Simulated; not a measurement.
Task: Isoelectronic series with 38 electrons, each ion in its NIST ground configuration. All-electron calculation, scalar-relativistic Kohn-Sham, BLYP, spin-polarised, spherical densities, finite nucleus; open shells are filled with parallel spins first (spin-orbit coupling, left out, can overturn this in heavy ions); Fermi nuclear charge, rms radius of each element as measured or else 0.836 A^(1/3) + 0.57 fm. Program: a radial shooting solver on a logarithmic mesh with Libxc functionals. Total energies (hartree) and mean radii <r> (bohr) (* marks an orbital that is empty in some or all of the ions):

ion,configuration,E (hartree),5s*,4p,4s,3d
Sr,[Kr] 5s2,-3179.94401,4.309,1.570,1.356,0.4985
Tc5+,[Kr] 4d2,-4280.59622,2.291,1.125,1.034,0.3985
Cd10+,[Kr] 4d2,-5564.33770,1.652,0.8787,0.8310,0.3328
I15+,[Kr] 4d2,-7034.78275,1.313,0.7251,0.6952,0.2859
Ce20+,[Kr] 4d2,-8697.1527,1.093,0.6184,0.5973,0.2507
Eu25+,[Kr] 4d2,-10557.7850,0.9378,0.5394,0.5229,0.2231
Er30+,[Kr] 4d2,-12624.3008,0.8205,0.4783,0.4642,0.2010
Ta35+,[Kr] 4d2,-14905.7039,0.7283,0.4293,0.4165,0.1828
Bi45+,[Kr] 4d2,-20157.9546,0.5915,0.3556,0.3431,0.1546
Ra50+,[Kr] 4d2,-23156.4824,0.5390,0.3270,0.3140,0.1434
Np55+,[Kr] 4d2,-26427.5712,0.4938,0.3024,0.2886,0.1337
Cf60+,[Kr] 4d2,-29993.1118,0.4542,0.2809,0.2660,0.1252
Lr65+,[Kr] 4d2,-33881.3124,0.4192,0.2620,0.2458,0.1176
Hs70+,[Kr] 4d2,-38128.9394,0.3879,0.2451,0.2274,0.1108

Estimate the row of Pt40+ ([Kr] 4d2).

Result: E (hartree) -17412.6884; 5s* 0.6536; 4p 0.3892; 4s 0.3768; 3d 0.1676.

Time and hardware: 15 timed runs behind this took 0.17 to 0.2 s of wall time each (median 0.19 s), on one thread (processor not recorded).
